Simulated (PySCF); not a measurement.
Molecule: SMILES [GeH3][O]BCB, CH₈B₂GeO.

Geometry (Å), atoms numbered from 1 in this order:
```xyz
13

B    -1.7926   -0.0262    1.0893
C    -1.3115    0.0751   -0.3846
B    -0.0840    1.1037   -0.3289
O     1.1505    0.7168   -0.0392
Ge    2.0966   -0.6666    0.4292
H    -1.2989   -0.8063    1.8141
H    -2.6017    0.7110    1.5037
H    -2.0697    0.4595   -1.0622
H    -0.9313   -0.8737   -0.7664
H    -0.2491    2.2515   -0.5361
H     3.1156   -0.7797   -0.6642
H     1.2691   -1.9133    0.5588
H     2.7025   -0.2513    1.7331
```

Frames of a GFN2-xTB Langevin trajectory at 600 K; GIAO PBE0/pcSseg-1 shieldings in PySCF 2.14, gas phase, non-relativistic; equivalent atoms averaged within each frame.

Chemical shifts δ = σref − σ; 11B (σref 100.07) against BF3·OEt2; TMS for 13C (σref 186.93), 1H (σref 31.72); 17O (σref 336.08) vs H2O; 73Ge (σref 1330.96) vs GeMe4, all at this level. The references are static minima.

How do the shifts (ppm) fluctuate along the trajectory?

## Answers


| time (fs) | B1 | B3 | C2 | O4 | Ge5 | H6/H7 | H11/H12/H13 | H10 | H8/H9 |
| --- | --- | --- | --- | --- | --- | --- | --- | --- | --- |
| optimised geometry | 84.4 | 47.4 | 52.9 | 195.8 | -94 | 7.92 | 5.29 | 5.68 | 3.00 |
| 250 | 75.4 | 53.5 | 57.6 | 225.0 | -88 | 7.94 | 6.46 | 5.93 | 2.39 |
| 425 | 88.9 | 50.4 | 58.5 | 203.1 | -138 | 8.17 | 5.74 | 5.47 | 2.25 |
| 625 | 96.4 | 51.6 | 36.6 | 164.2 | -102 | 8.95 | 4.95 | 7.05 | -0.01 |
| 800 | 90.5 | 50.2 | 39.0 | 189.0 | -97 | 8.53 | 5.92 | 6.63 | 1.57 |
| 1000 | 97.8 | 53.8 | 47.9 | 210.4 | -61 | 8.90 | 5.77 | 6.64 | 2.14 |
| mean of frames | 89.8 | 51.9 | 47.9 | 198.4 | -97 | 8.50 | 5.77 | 6.35 | 1.67 |
| standard deviation | 8.9 | 1.7 | 10.2 | 23.1 | 28 | 0.44 | 0.54 | 0.63 | 0.99 |

5 frames give an uncertainty of the mean of about the standard deviation over 2.2 at best, since frames this close in time may not be independent; classical motion lacks zero-point vibration, and the reference would need the same averaging.

Timing: 6 timed runs behind this (PBE0/pcSseg-1 NMR shielding; inputs of 13 atoms) needed 9.4 to 29 s of wall time each (median 9.8 s), on one thread of Intel Xeon 6975P-C or Intel Xeon Platinum 8223CL. The hosts were shared with other jobs.
